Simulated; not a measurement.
A nudged elastic band was laid between two geometries of BrCl2In + H2 (6 atoms, charge 0, multiplicity 1).

The calculation used RKS PBE0-D4/def2-SVP.

```json
{
 "movable images": "9",
 "climbing image": "yes",
 "spring": "5.0 eV/Å²",
 "optimiser": "quadratic models (default)",
 "start path": "through a guess of the saddle point",
 "force threshold": "0.03 eV/Å",
 "iteration limit": "55",
 "end points": "relaxed"
}
```

Initial state:

```xyz
6
Properties=species:S:1:pos:R:3
In -0.449 -0.657 -0.245
Br 0.217 -1.788 1.832
Cl 0.746 -1.001 -2.210
Cl -2.406 0.595 -0.344
H 1.085 1.217 0.774
H 0.808 1.635 0.194
```

Final state:

```xyz
6
Properties=species:S:1:pos:R:3
In -0.324 0.371 -0.823
Br 0.516 -1.015 1.757
Cl 0.492 -1.313 -2.242
Cl -2.621 0.125 -0.399
H 1.387 0.036 2.175
H 0.550 1.795 -0.468
```

(1) What changes between the two ends?

(2) Give the energies along the band, and the barrier.

(3) What is the geometry of the highest image?

(4) What are the harmonic wavenumbers there?

Answers

(1) Bonds broken: H5–H6. Bonds formed: In1–H6, Br2–H5. BrCl2In + H2 becomes BrCl2H2In.

(2) It converged. The highest image is number 6 of 0 to 10, 1.33 eV above the first end and 0.61 eV above the last; the last end lies 0.72 eV above the first. A vibrational analysis at the climbing image gives one clearly imaginary mode, 1008i cm⁻¹: a first-order saddle point. The orbitals stay closed-shell, which can raise the energy where a bond breaks towards radicals; this wasn't checked here.

```csv
image,path coordinate (Å),energy (eV),H5–H6 (Å),In1–H6 (Å),Br2–H5 (Å)
0,0.00,0.00,0.77,2.65,3.30
1,0.27,0.01,0.77,2.65,3.02
2,0.55,0.07,0.77,2.55,2.71
3,0.82,0.23,0.77,2.38,2.43
4,1.10,0.57,0.80,2.18,2.17
5,1.37,1.05,0.90,2.00,1.92
6,1.65,1.33,1.13,1.87,1.67
7,2.09,1.03,1.64,1.75,1.46
8,2.53,0.84,2.15,1.72,1.43
9,2.97,0.75,2.70,1.71,1.43
10,3.41,0.72,3.28,1.71,1.43
```

(3) 
```xyz
6
Properties=species:S:1:pos:R:3
In -0.326 -0.011 -0.550
Br 0.615 -0.988 1.873
Cl 0.647 -1.162 -2.320
Cl -2.604 0.441 -0.417
H 0.892 0.481 1.123
H 0.777 1.239 0.292
```

(4) 1008i, 60, 83, 103, 210, 324, 360, 404, 956, 957, 1273, 1584 cm⁻¹.

Run time: 2.7 min on 2 threads of Intel(R) Xeon(R) 6975P-C (Granite Rapids), on a shared host, peak memory 0.29 GiB.
